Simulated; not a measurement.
U, 92 electrons, occupied as [Rn] 5f4 7s0.5 7p1.5 (fractional occupations, a model configuration). All-electron calculation, scalar-relativistic Kohn-Sham, SCAN, spin-polarised, spherical densities, finite nucleus; open shells are filled with parallel spins first (spin-orbit coupling, left out, can overturn this in heavy ions); meta-GGA in the generalised Kohn-Sham scheme; Fermi nuclear charge, rms radius 5.8571 fm. Program: a radial shooting solver on a logarithmic mesh with Libxc functionals. Some entries of the table are withheld. Estimate them.

orbital,occ.,eigenvalue (hartree),<1/r> (bohr^-1)
1s up,1,-4264.525,122.6
1s down,1,-4264.525,122.6
2s up,1,-798.6780,28.92
2s down,1,-798.6771,28.92
2p up,3,-663.8110,24.16
2p down,3,-663.8102,24.16
3s up,1,-202.1857,10.67
3s down,1,-202.1751,10.67
3p up,3,-164.5808,9.325
3p down,3,-164.5688,9.325
3d up,5,-131.7621,8.643
3d down,5,-131.7515,8.643
4s up,1,-51.76406,4.648
4s down,1,-51.75484,4.648
4p up,3,-39.43106,4.097
4p down,3,-39.42234,4.097
4d up,5,-26.93010,3.699
4d down,5,-26.91947,3.699
4f up,7,-13.72866,3.351
4f down,7,-13.71217,3.352
5s up,1,-11.45875,2.085
5s down,1,-11.43162,2.087
5p up,3,-7.66744,1.803
5p down,3,-7.62801,1.806
5d up,5,-3.63718,1.492
5d down,5,-3.57269,1.497
6s up,1,(1),0.8828
6s down,1,(2),0.8727
6p up,3,-0.87998,0.6943
6p down,3,-0.83867,0.6952
7s up,0.5,(3),0.3104
5f up,4,-0.11978,0.8709
7p up,1.5,(4),0.2140

Answer. 
(1) 6s up eigenvalue (hartree): -1.75937
(2) 6s down eigenvalue (hartree): -1.72317
(3) 7s up eigenvalue (hartree): -0.20374
(4) 7p up eigenvalue (hartree): -0.08146

The run behind this took 0.48 s of wall time on one thread (processor not recorded).
